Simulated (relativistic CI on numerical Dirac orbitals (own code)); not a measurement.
# What each ingredient does to the levels of Fm21+

Base calculation: Dirac-Coulomb-Breit CI, KLI orbitals optimised for each configuration, QED by a radiative potential, unscaled Slater integrals.

CI space (outside the closed core [Kr] 4d10 4f14 5s2): 5p6 5d10 6s, 5p6 5d10 5f, 5p6 5d10 6p, 5p6 5d10 6d, 5p6 5d9 6s 5f, 5p6 5d10 6f, 5p6 5d9 6s2, 5p6 5d10 6g, 5p6 5d10 5g, 5p6 5d9 6s 5g, 5p6 5d10 7s, 5p5 5d10 6s 5f, 5p6 5d9 6s 6p, 5p6 5d10 7p, 5p6 5d10 7d, 5p6 5d9 6s 6d, 5p6 5d10 8s, 5p5 5d10 6s 5g, 5p6 5d10 8p. Double excitations out of closed p, d and f shells are left out; levels of such configurations are missing from the list, as are those of other unlisted configurations, and high levels can miss mixing partners.

Variants: (1) P86 correlation estimate; (2) one mean potential for all configurations; (3) non-relativistic limit. Shifts of the energy above 5p6 5d10 6s 2S_1/2, in cm⁻¹, for the lowest level and the first level of each name with at least 55 % of one term (blank where a level changes its place among those of its configuration and J or its character, or is not in the variant):

```tsv
Level	Base	Δ(1)	Δ(2)	Δ(3)
5p6 5d10 6s 2S_1/2	0	0	0	0
5p6 5d10 5f 2F°_5/2	115729	-6409	+1729	-457569
5p6 5d10 5f 2F°_7/2	142308	-6409	+1645	-484147
5p6 5d10 6p 2P°_1/2	270151	+2651	-54	-51932
5p6 5d10 6p 2P°_3/2	551665	+2650	+230	-333446
5p6 5d10 6d 2D_3/2	972373	+4807	+314	-353366
5p6 5d10 6d 2D_5/2	1020339	+4823	+409	-401332
5p6 5d9 6s2 2D_5/2	1088905	+6384	+489	+475636
5p6 5d9 6s 5f 4P°_1/2	1130207	+1523	-767	+6160
5p6 5d9 6s 5f 4P°_3/2	1143405	+1524	-766	-7037
5p6 5d9 6s 5f 2P°_1/2	1156518	+1524	-759	-6461
5p6 5d9 6s 5f 4H°_11/2	1166980	+1525	-805	-5074
5p6 5d9 6s 5f 4H°_13/2	1179007	+1525	-711	-17101
5p6 5d9 6s 5f 2H°_11/2	1197338	+1525	-695	-21671
5p6 5d9 6s 5f 4G°_11/2	1215522	+1523	-794	
5p6 5d9 6s2 2D_3/2	1222898	+6401	+1005	+341643
5p6 5d9 6s 5f 2G°_9/2	1229762	+1523	-773	
5p6 5d9 6s 5f 4D°_1/2	1245398	+1530	-696	-61670
5p6 5d10 5g 2G_7/2	1268933	-2164	-598	-427754
5p6 5d10 5g 2G_9/2	1268972	-2164	-610	-427793
5p6 5d9 6s 5f 4H°_7/2	1294582	+1524	-590	
5p6 5d9 6s 5f 4G°_5/2	1331782	+1735	-629	-130809
```

At this charge transitions that keep the count of f electrons are usually good to a few per cent. Levels that differ in their count of f electrons can be misplaced by several ten thousand cm⁻¹, since the correlation energy of f electrons is missing or only estimated; rates across such gaps can be off by orders of magnitude.

Ionisation energy from one configuration of each of the two ions, the ground ones as tabulated or assumed: base 453.119 eV; P86 correlation estimate 454.088 eV. The NIST ASD value (theoretical) is 453 ± 4 eV.

LS names give the leading component of a level, which can be under half, so a name can repeat, a term be missing and a line seem to break the LS rules.

Time and hardware: 4 timed runs behind this took 0.59 to 1.8 s of wall time each, on one thread of Arm Neoverse V2. The hosts were shared with other jobs, which can slow a run.
